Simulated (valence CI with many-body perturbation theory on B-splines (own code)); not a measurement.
Md77+ in brief

Method: valence CI with perturbative core correlation (CI+MBPT): six valence electrons over a frozen Dirac-Fock core [Ar], a basis of 7 s, 7 p, 8 d, 6 f, 4 g, 1 h functions for each j, with the one-electron correlation potential Σ1 (screened to all orders), the two-electron term Σ2, the three-electron term Σ3, Breit, model QED; selected single and double excitations, second order for the rest, scaled by the run's own slope (own B-spline code, finite nucleus).

The last digits are not significant, and no measured levels were compared; by estimate large intervals hold to a few tenths of a per cent, small ones and those within an open d or f shell to about a per cent. Among the levels kept, up to 400 cm⁻¹ of a level comes from second order outside the variational space, and about a tenth of that is noise between levels of different J, which matters for small intervals. Only levels of the ground parity were solved; by the run's estimate the other parity begins above the list, which can be wrong where configurations are misplaced.

Levels are named by their leading jj configuration (3d3/2^4 stands for four electrons in 3d with j = 3/2), which in mixed levels can hold well under half, so a name can repeat and another be missing.

Rates and lifetimes use the calculated energies. Strong lines usually hold to 10 to 20 %, long lifetimes can be off by a factor of two.

**Question.** What is the ground level?

**Answer.** (3d3/2^4 3d5/2^2) J=4, composition 43 % 3d6 3F + 23 % 3d6 5D + 17 % 3d6 1G, g = 1.192.

**Question.** What is the ionisation energy?

**Answer.** 10217 eV; NIST lists 10220 ± 120 eV (theoretical).

**Question.** How well does LS coupling describe the low levels?

**Answer.** Among the lowest 15 levels the leading LS term, summed over configurations, holds 50 % on average. For single configurations the figures are 50 % in LS and 100 % in jj coupling. Terms mix most in the J = 2 level at 2789600 cm⁻¹, where the leading one holds 32 %.

**Question.** Name the longest-lived excited levels whose lifetime is computed, and their main decay.

**Answer.** (3d3/2^4 3d5/2^2) J=2 at 108030 cm⁻¹ lives 11.7 s, mostly by E2 to (3d3/2^4 3d5/2^2) J=4; (3d3/2^4 3d5/2^2) J=0 at 364230 cm⁻¹ lives 39.8 ms, mostly by E2 to (3d3/2^4 3d5/2^2) J=2; (3d3/2^3 3d5/2^3) J=6 at 2450400 cm⁻¹ lives 59.0 μs, mostly by E2 to (3d3/2^4 3d5/2^2) J=4.

The run behind this took 2.3 min on one thread of Intel Xeon at 2.3 GHz. The host was shared with other jobs.
